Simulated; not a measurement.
`[OH][GeH2][CH2][SiH](O)Cl` + `C[SiH](O)O` → `C[SiH](O)[O][GeH2][OH]` + `C[SiH](O)Cl`  (ligand exchange at a Ge–C bond)

Program: an electronic-structure code. Geometries: PBE0-D4/def2-TZVP. ΔE: electronic, gas phase. CCSD(T)/CBS adds triple-zeta CCSD(T) − MP2 to the extrapolated MP2 energy (def2 sets, frozen cores). DFT in def2-TZVPP. B3LYP here is the variant with VWN-RPA as its local correlation; programs differ in this. For Ge outer-core shells are correlated without core-valence functions, which leaves a few kJ/mol of doubt a bond. Scalar relativity is left out up to krypton. Each species was taken in one conformer, which may not be the lowest.

| level | ΔE (kJ/mol) | difference from CCSD(T)/CBS |
| --- | --- | --- |
| PBE-D4 | -44.3 | 3.7 |
| r2SCAN-D4 | -53.3 | -5.3 |
| PBE0-D4 | -46.1 | 1.9 |
| B3LYP-D4 | -54.5 | -6.5 |
| ωB97X-V | -54.9 | -6.9 |
| ωB97M-V | -52.1 | -4.1 |
| B2PLYP | -55.1 | -7.1 |
| PBE | -44.4 | 3.6 |
| r2SCAN | -53.2 | -5.2 |
| PBE0 | -46.1 | 1.9 |
| B3LYP | -54.8 | -6.8 |
| HF/def2-TZVPP | -72.2 | -24.2 |
| MP2/def2-TZVPP | -50.1 | -2.1 |
| SCS-MP2/def2-TZVPP | -56.3 | -8.3 |
| CCSD/def2-TZVPP | -53.6 | -5.6 |
| CCSD(T)/def2-TZVPP | -51.8 | -3.8 |
| HF/def2-QZVPP | -73.8 | -25.8 |
| MP2/def2-QZVPP | -48.4 | -0.4 |
| SCS-MP2/def2-QZVPP | -54.8 | -6.8 |
| HF/CBS(def2) | -74.0 | -26.0 |
| MP2/CBS(def2) | -46.2 | 1.8 |
| CCSD/CBS(def2) | -49.8 | -1.8 |
| CCSD(T)/CBS | -48.0 | 0 |

Largest T1 diagnostic among the species: 0.012.

In def2-TZVPP, CCSD(T) changes the Hartree–Fock value by +20.4 kJ/mol (the triples alone add +1.8 kJ/mol) and MP2 changes it by +22.2 kJ/mol.

CCSD(T)/CBS has its own doubt, a few kJ/mol and more with outer-core shells, so smaller differences from it don't rank the levels.

Wall-clock times of runs on species here (9 to 14 atoms): PBE-D4/def2-TZVPP single point (4 runs), 2 to 5.5 s each on 2 threads, plus one NVIDIA H100 GPU for 2 of the runs; PBE0-D4/def2-TZVP vibrational analysis (2 runs), 1.9 to 2.5 min each on 2 threads. The processor was AMD EPYC 7R13 (where recorded). Some hosts and some GPUs were shared with other jobs. The program was a development build.
